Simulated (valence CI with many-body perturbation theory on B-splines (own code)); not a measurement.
# Run record, Rg47+

Computed by valence CI with perturbative core correlation (CI+MBPT): four valence electrons over a frozen Dirac-Fock core [Kr] 4d10 4f14, radial functions for each j: 6 s, 6 p, 5 d, 3 f, 1 g, with the one-electron correlation potential Σ1 (screened to all orders), the two-electron term Σ2, the three-electron term Σ3, Breit, model QED; selected single and double excitations, second order for the rest, scaled by the run's own slope (own B-spline code, finite nucleus).

Command, and the settings that its task file holds:

```sh
python run_cv.py task.json out
```

```
atom Rg  Z=111  mass_number=282  rms_radius_fm=6.0522
core [Kr] 4d10 4f14
valence 5s2 5p2
avg = 1
basis = S
breit = 1
cap = 10000
capref = 1200
cscale = 0.9
de = 0.0
dress = 0
eps = 2e-08
extrap = 1
h = 0.27
hh = 1
l2 = 3
lcore = 6
maxit = 60
n2 = 5
natural = 1
nlev = 20
nno = [3, 3, 3, 2, 1]
nroot = 26
nsp = [3, 3, 2, 1, 0]
pt2 = 1
qed = 1
rpa = 1
s1 = 1
s2 = 1
s3 = 1
screen = 1
tol = 2e-05
whole = 1
```

It took 60 s on 1 thread of Arm Neoverse V2, on a shared host.

Log. The first blocks belong to the next ion, which gives the ionisation energy. Fields: 2J, parity (1 odd), roots, reference size, generating configurations, candidates as configurations/state functions, variational space P, stored matrix elements, Davidson steps; e2 is the range of second-order energies in hartree. The first line gives the box (bohr), its intervals, the orbitals and the steps of their self-consistent field. Window is the range of levels sought, series limit the energy at which the first omitted orbital would enter, core excitation an estimate of the first excitation out of the core, left out the lowest levels not solved, and shifts from estimates the range by which levels moved from their first estimate, all in cm⁻¹.

```
rmax 3.1 intervals 56 orbitals 36 references ['5s2 5p2', '5s2 5p 5d', '5s 5p3', '5s2 5p 5f', '5s2 5d2'] scf 4 t 1.2
2J=1 par=1 roots 2 ref 37 generators 2 cand 652/939 P 561/829 nnz 0 it 0
2J=1 par=1 roots 2 ref 37 generators 4 cand 599/883 P 643/940 nnz 0 it 0
   second order: generators 10 cand 1058/1586 e2 -0.00000 -0.00000
reference levels 381, estimated 1, window 0 1/cm; series limit 8249380, core excitation 2435079
2J=0 par=0 roots 1 ref 16 generators 1 cand 31/34 P 385/458 nnz 0 it 0
2J=0 par=0 roots 1 ref 16 generators 1 cand 14/14 P 393/466 nnz 0 it 0
   second order: generators 6 cand 2505/4208 e2 -0.00003 -0.00003
left out: unestimated 3041109, estimated none, shifts from estimates 0 to 0
operators 5.0
```

The Davidson iterations converged. The settings are bad on purpose, so the numbers may not be properties of the ion.

No measured spectrum was set against this ion. As an estimate, large intervals hold to a few tenths of a per cent, small ones and those within an open d or f shell to about a per cent. Only levels of the ground parity were solved; by the run's estimate the other parity begins above the list, which can be wrong where configurations are misplaced. The start configuration was taken from a lighter ion of the sequence.

* Valence energy: -365.6656 hartree
* Ionisation energy: 2348.9 eV
* Reference configurations for the orbitals: 5s2 5p2, 5s2 5p 5d, 5s 5p3, 5s2 5p 5f, 5s2 5d2
* Radial orbitals: 36
* Box radius: 3.111 bohr
* Largest variational space: 466
* Lowest levels: (5s^2 5p1/2^2) J=0 0.0 cm⁻¹

Levels are named by their leading jj configuration (3d3/2^4 stands for four electrons in 3d with j = 3/2), which in mixed levels can hold well under half, so a name can repeat and another be missing.
